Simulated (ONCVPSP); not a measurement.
**How hard is this francium ONCV potential?**

* Element: francium (Fr)
* Generator: ONCVPSP 4.0.1
* Type: optimised norm-conserving Vanderbilt (ONCV)
* Functional: PBEsol
* Relativity: scalar-relativistic
* Frozen core: [Xe] 4f14 5d10
* Valence charge: 9
* Reference configuration: 6s2 6p6 7s1
* Partial waves: 6s+7s: rc 2.70 bohr, ncon 4, nbas 8, qcut 5.3 1/bohr, 2 projectors; 6p: rc 3.25 bohr, ncon 5, nbas 8, qcut 4.7 1/bohr, 3 projectors, debl 1.1 Ha; d scattering state at 0.38 Ha: rc 3.55 bohr, ncon 4, nbas 7, qcut 2.7 1/bohr, 2 projectors, debl 1.9 Ha
* Local potential: polynomial inside 2.60 bohr (lpopt 5, dvloc0 0 Ha)
* Core correction: polynomial model core, fcfact 0.25

In the d channel the program set the typed energies aside and used 0.050, 1.950 Ha.

Task: For each optimised wave give the share of its norm inside rc, the residual kinetic energy above qcut (Ha) and the cutoffs (Ha) for errors of 10, 1, 0.1 and 0.01 mHa per electron.

Result:

```
         wave  norm inside rc  residual KE  10 mHa  1 mHa  0.1 mHa  0.01 mHa
           6s           0.935      4.4e-08     6.1    8.2     10.1      11.3
           7s           0.046      3.4e-08     3.8    6.9      9.1      10.8
           6p           0.892      8.7e-07     2.5    6.4      8.3       9.6
p projector 2           0.177      2.6e-06     2.7    6.8      8.7      10.4
p projector 3           0.203      4.2e-05     5.4    8.6     10.6      16.0
d projector 1           0.513      5.8e-05     1.9    2.7      3.6       5.4
d projector 2           0.231      5.0e-03     3.5    4.1      5.8      16.1
```

The occupied waves need 8.2 Ha and 10 Ha for 1 and 0.1 mHa.

Cost: the ONCVPSP run behind this took 11 s on one thread (processor not recorded).
